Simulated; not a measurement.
Species: Sn III. Configuration: [Kr] 4d8 5s2 4f2 (not the ground configuration).

All-electron calculation, scalar-relativistic Kohn-Sham, PBE, spin-polarised, spherical densities, finite nucleus; open shells are filled with parallel spins first (spin-orbit coupling, left out, can overturn this in heavy ions); Fermi nuclear charge, rms radius 4.6519 fm. Program: a radial shooting solver on a logarithmic mesh with Libxc functionals.

Energy parts (eV):
total: -167972.997
kinetic: 175377.048
electron-nucleus: -404440.555
Hartree: 65533.427
exchange-correlation: -4442.918

Orbitals (lengths in bohr, moments of r in powers of bohr; r(90%) holds 90 % of the orbital's charge):
orbital  occ.  eigenvalue (eV)  r(90%)
1s up       1        -29053.11  0.0522
1s down     1        -29053.11  0.0522
2s up       1        -4421.191   0.194
2s down     1        -4420.628   0.194
2p up       3        -3973.213   0.178
2p down     3        -3972.784   0.178
3s up       1        -885.2565   0.499
3s down     1        -884.9642   0.499
3p up       3        -738.8893   0.507
3p down     3        -738.5560   0.507
3d up       5        -513.7482   0.495
3d down     5        -513.2377   0.495
4s up       1        -172.0929    1.17
4s down     1        -170.0022    1.17
4p up       3        -127.2718    1.28
4p down     3        -125.1449    1.28
4d up       5         -61.5377    1.57
4d down     3         -59.4367    1.58
4f up       2          -7.8771    5.83
5s up       1         -35.4535    2.90
5s down     1         -33.9957    2.91

The highest occupied level is 4f up at -7.877 eV. Spin moment in Bohr magnetons: 4. Summed over all electrons, <r^2> = 59.16 bohr^2, which gives a Langevin (diamagnetic) susceptibility term of -46.9 x 10^-6 cm^3/mol. The spin density at the nucleus is -1.738 e/bohr^3 (1s -0.071, 2s -1.311, 3s 0.248, 4s -1.262, 5s 0.658). The electron density at the nucleus is 1.967e+05 e/bohr^3 (large components only).

Timing: the run behind this took 0.32 s of wall time on one thread (processor not recorded).
